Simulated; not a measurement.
Computed with an electronic-structure code on PBE0-D4/def2-TZVP structures; ΔE is electronic, products minus reactants. CCSD(T)/CBS adds triple-zeta CCSD(T) − MP2 to the extrapolated MP2 energy (def2 sets, frozen cores). This one scheme is used for every species. DFT in def2-TZVPP. HSE06 is defined as in plane-wave codes. Each species was taken in one conformer, which may not be the lowest.

`CS[Si]N` + NH₃ → `N[Si]N` + CH₃SH  (ligand exchange at the Si–S bond)

```csv
level,ΔE (kJ/mol),difference from CCSD(T)/CBS
B97M-V,12.4,1.8
r2SCAN0-D4,11.9,1.3
HSE06-D4,17.0,6.4
B2PLYP,6.3,-4.3
PBE0,13.4,2.8
BHLYP,-0.8,-11.4
CCSD(T)/def2-SVP,5.0,-5.6
MP2/def2-TZVPP,11.6,1.0
SCS-MP2/def2-TZVPP,5.7,-4.9
CCSD(T)/def2-TZVPP,7.7,-2.9
CCSD(T)/CBS,10.6,0
```

(1) What do rigid-rotor, harmonic-oscillator terms from PBE0-D4/def2-TZVP frequencies (298.15 K, 1 bar) make of the CCSD(T)/CBS value? (Estimate.)

Largest T1 diagnostic among the species: 0.013.

Answers

(1) Computed: ΔZPE = -5.2 kJ/mol, ΔH = +2.8 kJ/mol, ΔS = 4 J/(mol·K), ΔG = +1.5 kJ/mol.

In def2-TZVPP, CCSD(T) changes the Hartree–Fock value by +15.8 kJ/mol (the triples alone add +4.7 kJ/mol) and MP2 changes it by +19.6 kJ/mol. From BLYP to BHLYP (50 % exact exchange), in def2-TZVPP and without D4, ΔE moves by −7.2 kJ/mol. Leaving LDA and LC-ωPBE aside and taking each functional with its dispersion term where it has one, the values, not all of them listed here, spread over 21.0 kJ/mol, from CAM-B3LYP-D4 to revPBE-D4. LDA lies −3.5 kJ/mol from PBE without D4.

CCSD(T)/CBS has its own doubt, a few kJ/mol and more with outer-core shells, so smaller differences from it don't rank the levels.

Wall times of runs on species here (4 to 9 atoms): CCSD(T)/def2-SVP single point (4 runs), 0.2 to 2 s each; CAM-B3LYP-D4/def2-TZVPP single point (4 runs), 0.45 to 2.6 s each; r2SCAN0-D4/def2-TZVPP single point (4 runs), 0.6 to 3.5 s each; PBE0-D4/def2-TZVP vibrational analysis (4 runs), 7.5 to 84 s each. They ran on 2 to 4 threads of various AMD EPYC, Arm Neoverse and Intel Xeon processors. The hosts were shared with other jobs. The program was a development build.
